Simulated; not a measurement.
Reactions of C3H6N2O (`CN(C=N)C=O`).

Calculated with an electronic-structure code (gas phase, PBE0-D4/def2-TZVP geometries, no zero-point term in ΔE). CBS: MP2 limit from def2 TZ/QZ plus the TZ coupled-cluster correction, frozen cores. This one scheme is used for every species, atoms too. Double bonds are as drawn, so ΔE can hold a change between cis and trans. Functionals use def2-TZVPP. B3LYP here is the variant with VWN-RPA as its local correlation; programs differ in this. Open shells (•) are unrestricted, without spin–orbit coupling. Spin–orbit coupling would lower the free atoms: a little for C, O. def2 core potentials past Kr. For Sn, Te outer-core shells are correlated without core-valence functions, so the limit isn't a true one: a few kJ/mol of doubt a bond, and 10 to 20 or more in all where bonds break to atoms. One conformer a species, not always the lowest.

```
                                                reaction  B2PLYP (kJ/mol)  r2SCAN-D4 (kJ/mol)  B3LYP-D4 (kJ/mol)
                           `CN(C=N)C=O` → `N/C=C(\N)C=O`               35                  32                 30
                            `CN(C=N)C=O` → `CNC1(O)C=N1`              221                 221                227
                  `CN(C=N)C=O` → 3 C• + 6 H• + 2 N• + O•             4921                4967               4984
  `CN(C=N)C=O` + `[SH][SnH3]` → `N=C[S][SnH3]` + `CNC=O`               21                  20                 20
                              `CN(C=N)C=O` → `CN1CN=C1O`              124                 120                129
                               `CN(C=N)C=O` → `COCN=C=N`              106                 107                106
       `CN(C=N)C=O` + `O[SiH3]` → `O=CO[SiH3]` + `CNC=N`               17                  18                 16
                           `CN(C=N)C=O` → `C=N/C(O)=N\C`               79                  83                 79
`CN(C=N)C=O` + `[SiH3][TeH]` → `N=C[Te][SiH3]` + `CNC=O`               22                  22                 20
                   `CN(C=N)C=O` + H₂O → `O=CO` + `CNC=N`                8                   9                  9
```

Task: Give the CCSD(T)/CBS values in the same order. (Estimate.)

Result: Computed: 36, 201, 4939, 22, 110, 113, 20, 73, 20, 18 kJ/mol.

Largest T1 diagnostic: 0.016, for `O=CO`.

Wall times of runs on species here (3 to 12 atoms): PBE0-D4/def2-TZVPP single point (16 runs), 0.2 to 3.3 s each; B3LYP-D4/def2-TZVPP single point (16 runs), 0.25 to 5.5 s each; r2SCAN-D4/def2-TZVPP single point (16 runs), 0.45 to 5.5 s each; PBE0-D4/def2-TZVP relaxation (16 runs), 0.8 to 69 s each; PBE0-D4/def2-TZVP vibrational analysis (10 runs), 0.8 s to 3 min each; CCSD(T)/def2-TZVPP single point (16 runs), 0.3 s to 5 min each. They ran on 2 to 4 threads of various AMD EPYC and Arm Neoverse processors (where recorded). Some hosts were shared, and the program was a development build.
